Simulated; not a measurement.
CH3F2Ga, SMILES `F[CH2][GaH][F]`. Total charge 0; spin multiplicity 1.

```xyz
7

F     0.4085    1.4384    1.2413
C     0.2726    0.1089    0.8639
Ga   -0.3204   -0.0460   -1.0188
F    -0.4954   -1.7326   -1.5044
H    -0.4477   -0.3715    1.5341
H     1.2349   -0.3936    1.0060
H    -0.6526    0.9963   -2.1222
```

(1) List the harmonic frequencies (cm⁻¹, unscaled) at PBE0-D4/def2-TZVP. (An estimate is asked.)

(2) Is this a minimum?

(3) Give the ideal-gas thermochemistry at 298.15 K and 1 bar (rigid rotor, harmonic oscillator; point group Cs, symmetry number 1).

(4) Rotational constants (cm⁻¹)?

Results:

(1) The program gave: 56, 115, 265, 407, 561, 619, 671, 703, 1061, 1241, 1278, 1456, 2029, 3044, 3097.

(2) Yes, all 15 modes are real.

(3) Zero-point energy 99.3 kJ/mol; H(298) − E = 116.9 kJ/mol; entropy 327.3 J/(mol·K), of which translation 168.8, rotation 107.9, vibration 50.5; G(298) − E = 19.3 kJ/mol. Modes under 100 cm⁻¹ are hindered rotations or soft bends, so the harmonic entropy is rough.

(4) 0.5185, 0.08104, 0.07101.

Wall-clock times of runs on this molecule (7 atoms): PBE0-D4/def2-TZVP relaxation, 60 s; PBE0-D4/def2-TZVP vibrational analysis, 1.8 min. They ran on 2 threads of Arm Neoverse V1. The hosts were shared with other jobs. The program was a development build.
